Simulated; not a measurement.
Reactions of CH$_{8}$O$_{3}$Si$_{2}$ (`C[SiH](O)[SiH](O)O`).

Isolated molecules relaxed with PBE0-D4/def2-TZVP; ΔE leaves out vibrations. CBS: MP2 limit from def2 TZ/QZ plus the TZ coupled-cluster correction, frozen cores. This one scheme is used for every species. Functionals use def2-TZVPP. def2 core potentials past Kr. For Br, Ge, Sn outer-core shells are correlated without core-valence functions, which leaves a few kJ/mol of doubt a bond. Scalar relativity is left out up to krypton. Each species was taken in one conformer, which may not be the lowest.

```
                                                                                       reaction  ωB97X-V (kJ/mol)  r2SCAN-D4 (kJ/mol)  PBE-D4 (kJ/mol)  CCSD(T)/CBS(def2) (kJ/mol)
                                        `C[SiH](O)[SiH](O)O` + HBr → `O[SiH](O)Br` + `C[SiH2]O`              -122                -125             -109                        -127
                    `C[SiH](O)[SiH](O)O` + `O[SiH](O)F` → `C[Si@H](O)O[Si@@H](O)F` + `O[SiH2]O`              -155                -155             -132                        -160
                          `C[SiH](O)[SiH](O)O` + `[F][GeH3]` → `O[SiH](O)[GeH3]` + `C[SiH](O)F`              -119                -129             -118                        -132
                                         `C[SiH](O)[SiH](O)O` + H–F → `O[SiH](O)F` + `C[SiH2]O`              -180                -183             -155                        -181
                                            `C[SiH](O)[SiH](O)O` + H₂ → `C[SiH2]O` + `O[SiH2]O`               -35                 -30              -17                         -37
                      `C[SiH](O)[SiH](O)O` + `N[CH2][SnH3]` → `NC[SiH](O)O` + `C[SiH](O)[SnH3]`               -61                 -67              -60                         -63
                       `C[SiH](O)[SiH](O)O` + `C[NH][AlH2]` → `CN[SiH](C)O` + `O[SiH](O)[AlH2]`                37                  39               38                          36
`C[SiH](O)[SiH](O)O` + `O[SiH2][NH][GeH2][OH]` → `[OH][GeH2][NH][SiH](O)O` + `C[SiH](O)[SiH2]O`               -18                 -21              -19                         -19
        `C[SiH](O)[SiH](O)O` + `O[SiH2]S[SiH](O)O` → `O[SiH](O)S[SiH](O)O` + `C[SiH](O)[SiH2]O`                -6                 -10               -7                          -7
                      `C[SiH](O)[SiH](O)O` + `C1O[SiH2]S1` → `C[SiH](O)[SiH2]O` + `O[SiH]1OCS1`               -22                 -26              -25                         -22
```

Largest T1 diagnostic: 0.013, for `O[SiH](O)[AlH2]`.

Wall-clock times of runs on species here (2 to 14 atoms): PBE-D4/def2-TZVPP single point (25 runs), 0.1 to 15 s each on 2 to 4 threads, plus one NVIDIA H100 GPU for 6 of the runs; r2SCAN-D4/def2-TZVPP single point (25 runs), 0.2 to 10 s each on 2 to 4 threads, plus one NVIDIA H100 GPU for 6 of the runs; CCSD(T)/def2-TZVPP single point (25 runs), 0.1 s to 5.6 min each on 2 to 4 threads, plus one NVIDIA H100 GPU for 7 of the runs; PBE0-D4/def2-TZVP vibrational analysis (16 runs), 0.15 s to 3.7 min each on 2 to 4 threads. They ran on various AMD EPYC, Arm Neoverse and Intel Xeon processors (where recorded). Some hosts and some GPUs were shared, so the times are rough. The program was a development build.
